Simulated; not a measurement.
Species: H. Configuration: 2p1 (not the ground configuration). Method: non-relativistic Kohn-Sham, TASK exchange with Perdew-Wang LDA correlation, spin-polarised, spherical densities, point nucleus; open shells are filled with parallel spins first; meta-GGA in the generalised Kohn-Sham scheme; computed with a radial shooting solver on a logarithmic mesh with Libxc functionals.

Normalised radial functions P(r) = r R(r), r in bohr:

r        2p up
0.1166  0.0020
0.1402  0.0029
0.1685  0.0041
0.2041  0.0059
0.2454  0.0084
0.2949  0.0118
0.3574  0.0168
0.4296  0.0235
0.5163  0.0326
0.6256  0.0455
0.752   0.0622
0.904   0.0842
1.087   0.1122
1.317   0.1477
1.583   0.1885
1.902   0.2365
2.305   0.2927
2.771   0.3486
3.33    0.3992
4.035   0.4350
4.85    0.4402
5.83    0.4059
7.008   0.3298
8.491   0.2238
10.21   0.1305
12.27   0.0657
14.87   0.0272
17.87   0.0095

2p up: eigenvalue -1.705 eV, 0 radial nodes, <r> = 5.27 bohr, 90 % of the charge inside 8.11 bohr.

Timing: the run behind this needed 0.04 s of wall time on one thread (processor not recorded).
